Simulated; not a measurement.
Worked example: GeH2(CH3)Cl + CHF2O → GeH2(CH2)Cl + CH2F2O

Gas-phase species: GeH2(CH3)Cl, singlet; CHF2O `[O]C(F)F`, doublet; GeH2(CH2)Cl, doublet; CH2F2O `OC(F)F`, singlet. A radical takes H: the energy is the difference in strength between the C–H bond broken and the O–H bond made.

Shapes, held fixed at every level: PBE0-D4/def2-TZVP. Flexible molecules stand in one conformer, not always the lowest. Programs: an electronic-structure code. The zero-point and thermal change to 298 K, harmonic and unscaled (PBE0-D4/def2-TZVP), is +2.0 kJ/mol.

At CCSD(T)/def2-TZVPP; 1 Eh = 2625.50 kJ/mol:

| species | energy (Eh) |
| --- | --- |
| GeH2(CH3)Cl | -2576.418441 |
| CHF2O | -313.169778 |
| GeH2(CH2)Cl | -2575.744778 |
| CH2F2O | -313.862338 |

Q: Work out ΔH(298 K) of the reaction at this level.

A: 
1. Products less reactants: (-2575.744778) + (-313.862338) − [(-2576.418441) + (-313.169778)] = -0.018897 Eh = -49.6 kJ/mol.
2. With the thermal change: -49.6 + (+2.0) = -47.6 kJ/mol.

Other levels give -66.2 (MP2/def2-TZVPP) to -36.2 kJ/mol (wB97X-V/def2-TZVPP). No measured value is set beside it here. Open shells run unrestricted. Relativity is left out for Ge. Outer-core shells of Ge are correlated, in sets that cover them unevenly. The median of the other correlated levels is -39.6 kJ/mol.

Time and hardware: 28 timed runs behind this (inputs of 5 to 8 atoms) needed 1.4 s to 1.7 min of wall time each (median 6.5 s), on 2 to 4 threads of AMD EPYC 7B13 (where recorded). For example: wB97X-V/def2-TZVPP single point (4 runs), 3.7 to 9 s each; CCSD(T)/def2-TZVPP single point (4 runs), 18 s to 1.7 min each. This isn't a like-for-like benchmark. Some hosts were shared, and the program was a development build.
